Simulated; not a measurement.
`F[CH]([SiH3])[GeH3]` + NH₃ → `N[CH]([SiH3])[GeH3]` + H–F  (substitution at a C–F bond)

Gas-phase electronic energies from the program, PBE0-D4/def2-TZVP geometries. CCSD(T)/CBS adds triple-zeta CCSD(T) − MP2 to the extrapolated MP2 energy (def2 sets, frozen cores). This one scheme is used for every species. DFT in def2-TZVPP. B3LYP here is the variant with VWN-RPA as its local correlation; programs differ in this. For Ge outer-core shells are correlated without core-valence functions, which leaves a few kJ/mol of doubt a bond. Scalar relativity is left out up to krypton. Each species was taken in one conformer, which may not be the lowest.

```csv
level,ΔE (kJ/mol),difference from CCSD(T)/CBS
B3LYP-D4,-16.5,14.6
ωB97M-V,-20.5,10.6
PBE,-14.3,16.8
PBE0,-21.2,9.9
B3LYP,-7.8,23.3
HF/def2-TZVPP,-10.1,21.0
MP2/def2-TZVPP,-39.9,-8.8
SCS-MP2/def2-TZVPP,-30.7,0.4
HF/def2-QZVPP,-9.8,21.3
HF/CBS(def2),-9.7,21.4
CCSD(T)/CBS,-31.1,0
```

Largest T1 diagnostic among the species: 0.012.

The D4 term adds −8.7 kJ/mol with B3LYP and −4.7 kJ/mol with PBE0; it sums over pairs of atoms, weighted by their polarisabilities, and B3LYP, whose exchange is more repulsive, gets the larger term. From PBE to PBE0 (25 % exact exchange), in def2-TZVPP and without D4, ΔE moves by −7.0 kJ/mol. In def2-TZVPP, CCSD(T) changes the Hartree–Fock value by −19.2 kJ/mol (the triples alone add −1.7 kJ/mol) and MP2 changes it by −29.9 kJ/mol.

CCSD(T)/CBS has its own doubt, a few kJ/mol and more with outer-core shells, so smaller differences from it don't rank the levels.

Wall-clock times of runs on species here (2 to 13 atoms): B97M-V/def2-TZVPP single point (2 runs), 0.45 to 1.2 s each on 2 threads; CCSD(T)/def2-TZVPP single point (4 runs), 0.25 s to 3.6 min each on 2 to 4 threads. They ran on various AMD EPYC, Arm Neoverse and Intel Xeon processors (where recorded). Some hosts were shared with other jobs. The program was a development build.
